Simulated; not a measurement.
Species: At5+. Configuration: [Hg] (the NIST ground configuration).

Calculated with a radial shooting solver on a logarithmic mesh with Libxc functionals: scalar-relativistic Kohn-Sham, SCAN, spin-polarised, spherical densities, finite nucleus; meta-GGA in the generalised Kohn-Sham scheme; Fermi nuclear charge, rms radius 5.5391 fm.

Energy parts (Ry):
part                        energy
total                  -45716.4846
kinetic                 52196.8471
electron-nucleus      -114197.0874
Hartree                 17105.6879
exchange-correlation     -821.9322

Orbitals (lengths in bohr, moments of r in powers of bohr; <r^-3> diverges for s and p1/2; r(max) is where P^2 peaks; r(90%) holds 90 % of the orbital's charge):
orbital  occ.  eigenvalue (Ry)   <1/r>  r(90%)  <r^-3>    r(max)
1s          2        -7057.632   107.2  0.0281       -  0.009300
2s          2        -1285.215   25.24   0.100       -   0.05428
2p          6        -1093.717   21.86  0.0961   34190   0.04555
3s          2        -317.7106   9.350   0.243       -    0.1531
3p          6        -263.1047   8.378   0.252    8050    0.1540
3d         10        -209.7478   7.829   0.237   951.3    0.1258
4s          2        -78.47305   4.039   0.519       -    0.3434
4p          6        -60.51193   3.615   0.561    2019    0.3633
4d         10        -40.40754   3.257   0.603   213.9    0.3683
4f         14        -18.50058   2.883   0.657   44.99    0.3279
5s          2        -17.97497   1.734    1.12       -    0.7362
5p          6        -12.80112   1.499    1.28   406.9    0.8203
5d         10         -6.94899   1.190    1.62   31.98    0.9581
6s          2         -5.08502  0.7275    2.50       -     1.647

The highest occupied level is 6s at -69.185 eV. The density falls to 0.001 e/bohr^3 at r = 3.11 bohr. For comparison, the ionisation energy in NIST's Atomic Spectra Database is 72 eV (theoretical). In exact Kohn-Sham theory the highest level is minus the ionisation energy, but local and semilocal functionals leave it too shallow, through self-interaction and a potential that decays too fast; potentials with the right tail come closer. The electron density at the nucleus is 3.806e+06 e/bohr^3 (large components only).

Beside tabulated values, note that scalar-relativistic runs lack spin-orbit coupling.

Empty levels of this run are not shown, since the potential may be unsettled where no density lies.

Cost: the run behind this took 0.31 s (wall time) on one thread (processor not recorded).
